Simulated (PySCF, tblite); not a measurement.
Isomers of C3H9FSSi2, one GFN2-xTB conformer each. Single-point energies are computed at PBE0/pcSseg-1 (PySCF, gas phase, no added dispersion term), electronic only.

Question: Rank them by PBE0/pcSseg-1 energy, lowest first (kcal/mol).
A. `[F:1]/[C:2]([SiH3:3])=[CH:4]\[CH2:5][SiH2:6][SH:7]` with C2–C4–C5–Si6 90°, C4–C5–Si6–S7 -179°, C5–Si6–S7–H 54°
B. `[F:1][C@@:2]1([SiH3:3])[CH2:4][SiH2:5][CH2:6][S:7]1` with F1–C2–C4–Si5 69°, C2–C4–Si5–C6 28°, C4–Si5–C6–S7 1°, Si5–C6–S7–C2 -23°
C. `[F:1][C@:2]1([CH2:3][SiH3:4])[SiH2:5][CH2:6][S:7]1` with F1–C2–C3–Si4 -55°

Answer: A (0.0), B (2.2), C (14.8).

As drawn, the lowest has an S–H bond and a C=C bond outside aromatic rings, which the highest lacks; the highest has a four-membered ring, which the lowest lacks. Neighbours under 2.5 kcal/mol apart (F/C([SiH3])=C\C[SiH2]S and F[C@@]1([SiH3])C[SiH2]CS1) can change places with a better method, another conformer or zero-point energy. GFN2-xTB itself gives, in the same order: 0.0, 4.8, 15.1. Both levels put the same isomer lowest; measured from each level's own lowest isomer, the values differ by up to 2.6 kcal/mol (F[C@@]1([SiH3])C[SiH2]CS1: 4.8 against 2.2).

Q: Which frontier levels, dipoles and rotational constants go with these structures?

A: 
```
                   SMILES  HOMO (eV, PBE0/pcSseg-1)  LUMO (eV)  dipole (D)       A, B, C (MHz)
   F/C([SiH3])=C\C[SiH2]S                     -7.09      -0.46        2.12  4626, 477.2, 464.9
F[C@@]1([SiH3])C[SiH2]CS1                     -6.75       0.05        1.89   2474, 1109, 945.8
 F[C@]1(C[SiH3])[SiH2]CS1                     -6.78      -0.78        2.47  2547, 966.6, 850.3
```

Q: What happens when harmonic zero-point energies from GFN2-xTB frequencies are added?

A: 
```
                   SMILES  ZPE (kcal/mol)  electronic (kcal/mol)  with ZPE (kcal/mol)
   F/C([SiH3])=C\C[SiH2]S            63.0                    0.0                  0.0
F[C@@]1([SiH3])C[SiH2]CS1            65.3                    2.2                  4.5
 F[C@]1(C[SiH3])[SiH2]CS1            64.9                   14.8                 16.7
```

The zero-point energies span 2.3 kcal/mol. The order is unchanged.

Wall-clock times with 16 atoms in the input: PBE0/pcSseg-1 NMR shielding in PySCF (3 runs), 35 to 54 s each. They ran on one thread of Arm Neoverse N1 or Intel Xeon. The hosts were shared, so the times are rough.
